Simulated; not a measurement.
All-electron atom: Ac LXV in [Ne] 3s2 3p5 3d7 4d1 (not the ground configuration). Calculated with a radial shooting solver on a logarithmic mesh with Libxc functionals: Dirac Kohn-Sham, BLYP, spin-unpolarised, spherical densities, finite nucleus; open shells are shared between the two j in proportion to 2j + 1; Fermi nuclear charge, rms radius 5.6697 fm.

Unscreened Slater integrals over Kohn-Sham orbitals (eV). Large and small components are both included. Empty in this configuration: 4s1/2.

integral          value
F0(4d5/2,4d5/2)  83.329
F2(4d5/2,4d5/2)  41.959
F4(4d5/2,4d5/2)  28.660
F0(4d5/2,4d3/2)  84.182
F2(4d5/2,4d3/2)  42.267
G2(4d5/2,4d3/2)  41.852
G4(4d5/2,4d3/2)  28.609
F0(4d5/2,3d5/2)  105.44
F2(4d5/2,3d5/2)  33.833
F4(4d5/2,3d5/2)  17.519
G0(4d5/2,3d5/2)  10.525
G2(4d5/2,3d5/2)  13.836
G4(4d5/2,3d5/2)  11.070
F0(4d5/2,3d3/2)  106.28
F2(4d5/2,3d3/2)  33.392
G2(4d5/2,3d3/2)  13.484
G4(4d5/2,3d3/2)  10.702
F0(4d5/2,4s1/2)  83.603
G2(4d5/2,4s1/2)  40.601
F0(4d3/2,4d3/2)  85.079
F2(4d3/2,4d3/2)  42.653
F0(4d3/2,3d5/2)  107.19
F2(4d3/2,3d5/2)  34.564
G2(4d3/2,3d5/2)  13.501
G4(4d3/2,3d5/2)  10.885
F0(4d3/2,3d3/2)  108.07
F2(4d3/2,3d3/2)  34.114
G0(4d3/2,3d3/2)  11.028
G2(4d3/2,3d3/2)  14.132
F0(4d3/2,4s1/2)  84.459
G2(4d3/2,4s1/2)  40.526
F0(3d5/2,3d5/2)  178.26
F2(3d5/2,3d5/2)  92.211
F4(3d5/2,3d5/2)  59.665
F0(3d5/2,3d3/2)  181.27
F2(3d5/2,3d3/2)  93.085
G2(3d5/2,3d3/2)  90.376
G4(3d5/2,3d3/2)  58.435
F0(3d5/2,4s1/2)  104.85
G2(3d5/2,4s1/2)  10.350
F0(3d3/2,3d3/2)  184.52
F2(3d3/2,3d3/2)  94.231
F0(3d3/2,4s1/2)  105.59
G2(3d3/2,4s1/2)  10.187
F0(4s1/2,4s1/2)  84.222

Run time: the calculation behind this took 0.13 s on one thread (processor not recorded).
